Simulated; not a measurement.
Values are calculated unless marked as measured or tabulated.
Q: Ionisation of the plutonium ion Pu2+, [Rn] 5f6, to [Rn] 5f5 as the strength of local exchange is varied. Code: a radial shooting solver on a logarithmic mesh with Libxc functionals. Model: scalar-relativistic Kohn-Sham, Slater X-alpha exchange (alpha = 2/3 is LDA exchange), no correlation, spin-polarised, spherical densities, point nucleus; open shells are filled with parallel spins first (spin-orbit coupling, left out, can overturn this in heavy ions).

| alpha | E(Pu2+) (hartree) | exchange (hartree) | IE (eV) | -e of the level emptied (eV) | <r> of it (bohr) |
|---|---|---|---|---|---|
| 0.585 | -29488.4578 | -408.3255 | 19.779 | 13.602 (5f) | 1.417 |
| 0.667 | -29546.2350 | -466.5182 | 21.601 | 15.204 (5f) | 1.377 |
| 0.712 | -29577.9925 | -498.5518 | 22.641 | 16.132 (5f) | 1.358 |
| 0.784 | -29628.8787 | -549.9506 | 24.363 | 17.684 (5f) | 1.328 |
| 0.814 | -29650.1081 | -571.4194 | 25.101 | 18.354 (5f) | 1.317 |
| 0.819 | -29653.6479 | -575.0005 | 25.225 | 18.467 (5f) | 1.315 |
| 1.045 | -29814.1033 | -737.7622 | 31.154 | 23.942 (5f) | 1.240 |
| x | -29515.2178 | -435.2639 | 20.611 | 14.330 (5f) | 1.398 |

Which alpha was used in the last row?

A: alpha = 0.623. NIST Atomic Spectra Database: 21.1 +/- 0.4 eV (semi-empirical). The Delta-SCF value meets it near alpha = 0.64. Open shells are spherical and high-spin; term and fine-structure splittings are not resolved. Spin-orbit splitting is averaged out at the scalar-relativistic level.

Cost: 16 timed runs behind this took 0.36 to 0.46 s of wall time each (median 0.39 s), on one thread (processor not recorded).
